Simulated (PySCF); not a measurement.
**Rn (radon, neutral) across methods**

[Rn], closed-shell 1S. All numbers are calculated (PySCF 2.14, scalar relativity by spin-free X2C-1e, in aug-cc-pwCVTZ-DK3 (11s10p8d5f1g, 125 functions)).

```csv
method,E (hartree),mean ε 5d (eV),mean ε 6s (eV),mean ε 6p (eV),Σ⟨r²⟩ (bohr²),⟨S²⟩
PBE0,-23559.62,-49.009,-23.794,-8.947,75.78,0.000
r2SCAN,-23559.79,-47.093,-22.342,-8.074,75.76,0.000
UHF,-23553.17940,-56.885,-29.111,-11.639,76.21,0.000
PBE,-23560.00,-46.022,-21.659,-7.742,76.14,0.000
```

Q: Estimate the same row for LDA.

A: E (hartree) = -23545.98; mean ε 5d (eV) = -46.159; mean ε 6s (eV) = -21.945; mean ε 6p (eV) = -7.921; Σ⟨r²⟩ (bohr²) = 75.99; ⟨S²⟩ = 0.000.

Spin-orbit coupling, which splits the p, d and f shells strongly at this Z, is absent.
